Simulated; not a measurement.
Values are calculated unless marked as measured or tabulated.
Ionisation ladder of fermium, from Fm44+ to Fm65+. Each ion is in the ground configuration listed by NIST, and IE = E(next ion) - E(this ion). Code: a radial shooting solver on a logarithmic mesh with Libxc functionals. Model: Dirac Kohn-Sham, exchange-only PBE, spin-unpolarised, spherical densities, finite nucleus; open shells fill j = l - 1/2 first; Fermi nuclear charge, rms radius 5.89 fm (estimated from 0.836 A^(1/3) + 0.57 fm).

species,configuration,E (hartree),"IE, Delta-SCF (eV)",<r> HOMO (bohr),"IE, NIST (eV)",kind,error (eV)
Fm44+,[Kr] 4d10 4f10,-33741.4345,2211.8,0.283,2120,theory,+91.8
Fm45+,[Kr] 4d10 4f9,-33660.1538,2290.9,0.280,2210,theory,+80.9
Fm46+,[Kr] 4d10 4f8,-33575.9630,2371.2,0.278,2300,theory,+71.2
Fm47+,[Kr] 4d10 4f7,-33488.8245,2452.4,0.276,2390,theory,+62.4
Fm48+,[Kr] 4d10 4f6,-33398.7012,2559.1,0.270,2490,theory,+69.1
Fm49+,[Kr] 4d10 4f5,-33304.6556,2643.3,0.267,2590,theory,+53.3
Fm50+,[Kr] 4d10 4f4,-33207.5147,2728.6,0.265,2680,theory,+48.6
Fm51+,[Kr] 4d10 4f3,-33107.2414,2814.8,0.263,2760,theory,+54.8
Fm52+,[Kr] 4d10 4f2,-33003.7987,2902.1,0.261,2850,theory,+52.1
Fm53+,[Kr] 4d10 4f1,-32897.1501,2990.3,0.259,2950,theory,+40.3
Fm54+,[Kr] 4d10,-32787.2594,3403.1,0.285,3403,theory,+0.1
Fm55+,[Kr] 4d9,-32662.1987,3483.9,0.284,3480,theory,+3.9
Fm56+,[Kr] 4d8,-32534.1669,3565.3,0.282,3561,theory,+4.3
Fm57+,[Kr] 4d7,-32403.1432,3647.3,0.281,3647,theory,+0.3
Fm58+,[Kr] 4d6,-32269.1072,3729.8,0.279,3730,theory,-0.2
Fm59+,[Kr] 4d5,-32132.0387,3812.9,0.278,3810,theory,+2.9
Fm60+,[Kr] 4d4,-31991.9180,3990.0,0.269,3986,theory,+4.0
Fm61+,[Kr] 4d3,-31845.2891,4076.4,0.268,4070,theory,+6.4
Fm62+,[Kr] 4d2,-31695.4858,4163.3,0.266,4160,theory,+3.3
Fm63+,[Kr] 4d1,-31542.4886,4250.7,0.265,4245,theory,+5.7
Fm64+,[Kr],-31386.2790,4592.4,0.278,4586,theory,+6.4
Fm65+,[Ar] 3d10 4s2 4p5,-31217.5125,4675.9,0.276,4670,theory,+5.9

Reference values: NIST Atomic Spectra Database (exp. = measured, semi-emp. = semi-empirical, theory = theoretical value adopted there). The ionisation energy per charge of the ion left behind rises most, in proportion, at Fm54+ ([Kr] 4d10), from 55.376 to 61.874 eV. Spin polarisation and multiplet splitting are left out, so open shells lie too high by an amount that depends on their filling.

Beside tabulated values, note that spin-unpolarised runs miss the spin-polarisation part of the exchange energy of open shells.

Time and hardware: 23 timed runs behind this took 0.08 to 0.13 s of wall time each (median 0.11 s), on one thread (processor not recorded).
